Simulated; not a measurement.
One elementary step

Start structure (CH10BNO, singlet), relaxed at PBE0-D4/def2-TZVP:

B1  (-0.739, 0.020, -0.643)
C2  (-0.273, -1.511, -0.505)
H3  (-1.356, 0.269, -1.661)
H4  (-1.355, 0.447, 0.332)
H5  (1.059, 0.965, 0.209)
N6  (0.606, 0.953, -0.709)
H7  (-0.207, 0.356, 1.754)
O8  (0.660, 0.608, 2.110)
H9  (0.340, -1.712, 0.383)
H10  (0.298, -1.860, -1.375)
H11  (-1.146, -2.166, -0.434)
H12  (1.258, 0.595, -1.399)
H13  (0.375, 1.909, -0.959)
H14  (0.480, 1.128, 2.896)
(Å)

The step: CH₅B ([BH2][CH3]) + H₂O + NH₃ → BNH₄ ([BH2][NH2]) + CH₄ + H₂O; bonds formed: C2–H7, H5–O8; dative contacts that become bonds: B1–N6; bonds broken: B1–C2, H5–N6, H7–O8. Computed with an electronic-structure code (basis: def2-TZVPP and def2-QZVPP); correlated methods freeze the cores. Extrapolation: Hartree–Fock as exp(−7.88 √X), correlation as X^−2.97. Energies below are by CCSD(T) at an estimated basis limit (MP2 extrapolated from triple and quadruple zeta, plus CCSD(T) − MP2 in triple zeta).

Problem. What are the electronic barrier and the energy of the step, from the start structure to the end structure? (To be estimated.)

Solution. Computed: Barrier 200.3 kJ/mol; step energy -25.7 kJ/mol (downhill); reverse barrier, their difference, 226.0 kJ/mol. Barrier and step energy count from the start structure, the reverse barrier from the end structure.

The saddle point: One imaginary mode of 1325i cm⁻¹.
```tsv
pair	start (Å)	saddle (Å)	end (Å)
B1–N6	1.64	1.55	1.38
C2–H7	2.93	1.31	1.09
H5–O8	1.98	1.12	0.96
B1–C2	1.61	1.84	4.20
H5–N6	1.02	1.39	3.28
H7–O8	0.97	1.36	3.16
```

Zero-point energy (harmonic, PBE0-D4): ZPE is 324.4 kJ/mol at the start and 306.7 kJ/mol at the saddle, so the barrier goes from 200.3 to 182.6 kJ/mol.

First-order rate constant out of the start structure at 298 K by transition-state theory, with harmonic vibrational free energies alone and no tunnelling: ΔA‡ = 188.0 kJ/mol, so k = (kB T/h) exp(−ΔA‡/kB T) ≈ 10^-20 s⁻¹ (an order of magnitude at best: rotation, the number of equivalent paths and anharmonicity are left out).

No T1 diagnostic of these runs exceeds 0.011.

The step is the kind of exchange with an N–H group that builds nitride films in atomic layer and chemical vapour deposition.

Labels in which every atom is bracketed show which atoms are joined, not bond orders.

For scale, one of the runs: CCSD(T)/def2-TZVPP, 264 basis functions (an equivalent command: `dft run in.yaml --threads 4`). Hardware: 4 CPU threads, shared host. Wall time 2.4 min; peak host memory 6.8 GiB.
